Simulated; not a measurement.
Species: neutral meitnerium. Configuration: [Rn] 5f14 6d6 7s2 7d1 (a chosen configuration; the ground configuration is not known). Method: Dirac Kohn-Sham, LDA (Slater exchange, Perdew-Wang correlation), spin-unpolarised, spherical densities, finite nucleus; open shells fill j = l - 1/2 first; Fermi nuclear charge, rms radius 6.02 fm (estimated from 0.836 A^(1/3) + 0.57 fm); computed with a radial shooting solver on a logarithmic mesh with Libxc functionals.

Unscreened Slater integrals over Kohn-Sham orbitals (hartree). Large and small components are both included. Empty in this configuration: 7d5/2.

integral,value
"F0(7d3/2,7d3/2)",0.089679
"F2(7d3/2,7d3/2)",0.047112
"F0(7d3/2,6d5/2)",0.11688
"F2(7d3/2,6d5/2)",0.012044
"G2(7d3/2,6d5/2)",0.0021366
"G4(7d3/2,6d5/2)",0.0017212
"F0(7d3/2,7s1/2)",0.11603
"G2(7d3/2,7s1/2)",0.0028912
"F0(7d3/2,6d3/2)",0.11708
"F2(7d3/2,6d3/2)",0.010837
"G0(7d3/2,6d3/2)",0.0016757
"G2(7d3/2,6d3/2)",0.0020242
"F0(7d3/2,7d5/2)",0.088070
"F2(7d3/2,7d5/2)",0.046510
"G2(7d3/2,7d5/2)",0.046447
"G4(7d3/2,7d5/2)",0.030427
"F0(6d5/2,6d5/2)",0.46396
"F2(6d5/2,6d5/2)",0.24360
"F4(6d5/2,6d5/2)",0.16163
"F0(6d5/2,7s1/2)",0.39265
"G2(6d5/2,7s1/2)",0.15076
"F0(6d5/2,6d3/2)",0.48059
"F2(6d5/2,6d3/2)",0.25190
"G2(6d5/2,6d3/2)",0.25061
"G4(6d5/2,6d3/2)",0.16665
"F0(6d5/2,7d5/2)",0.11225
"F2(6d5/2,7d5/2)",0.010812
"F4(6d5/2,7d5/2)",0.0033236
"G0(6d5/2,7d5/2)",0.0017834
"G2(6d5/2,7d5/2)",0.0021277
"G4(6d5/2,7d5/2)",0.0016822
"F0(7s1/2,7s1/2)",0.35424
"F0(7s1/2,6d3/2)",0.40122
"G2(7s1/2,6d3/2)",0.13557
"F0(7s1/2,7d5/2)",0.11140
"G2(7s1/2,7d5/2)",0.0020227
"F0(6d3/2,6d3/2)",0.49940
"F2(6d3/2,6d3/2)",0.26334
"F0(6d3/2,7d5/2)",0.11245
"F2(6d3/2,7d5/2)",0.0097788
"G2(6d3/2,7d5/2)",0.0021372
"G4(6d3/2,7d5/2)",0.0016535
"F0(7d5/2,7d5/2)",0.086588
"F2(7d5/2,7d5/2)",0.046088
"F4(7d5/2,7d5/2)",0.030274

Timing: the run behind this needed 0.25 s of wall time on one thread (processor not recorded).
